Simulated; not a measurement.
Trial structure: Cl2H4O2Si2, drawn as O[Si](O)(Cl)[SiH2]Cl.

```xyz
10

O     -1.4010    -1.4105    -0.5670
Si    -0.6788    -0.0664     0.2186
Si     1.5329    -0.1392    -0.0798
Cl     1.9584    -0.0587    -2.1278
Cl    -1.1048    -0.1401     2.2678
O     -1.3000     1.3887    -0.4478
H     -2.3721    -1.3032    -0.4055
H      2.0611    -1.3897     0.4849
H      2.1533     1.0092     0.5972
H     -0.8491     2.1099     0.0594
```
Charge 0, spin multiplicity 1.

Task: Describe the outcome of relaxing it with PBE0-D3(BJ)/def2-TZVP, restricted as run.

Result: After 11 energy evaluations the energy has fallen by 10.4 kcal/mol and the intended bonds are there. The end point (C1): minimum.

Final geometry:
```xyz
10

O     -1.3984    -1.2915    -0.4765
Si    -0.6838    -0.0074     0.2131
Si     1.6190    -0.2140    -0.0925
Cl     2.0753    -0.1455    -2.0988
Cl    -0.9781     0.0273     2.2627
O     -1.3558     1.3505    -0.3998
H     -2.3510    -1.2775    -0.5944
H      2.1149    -1.4963     0.4625
H      2.3106     0.9157     0.5777
H     -1.3528     2.1387     0.1461
```

Another start of this set ends 28.4 kcal/mol lower at this level (O[Si@H](Cl)O[SiH2]Cl; C1). Bonds are judged by distance (1.2 times the sum of covalent radii, 1.32 for bridging hydrogen, 1.5 where pieces are held stiffly; atoms across a flat four-ring of two O, N, S or halogen bridges, and doubly bridged s-block atoms, are not joined).
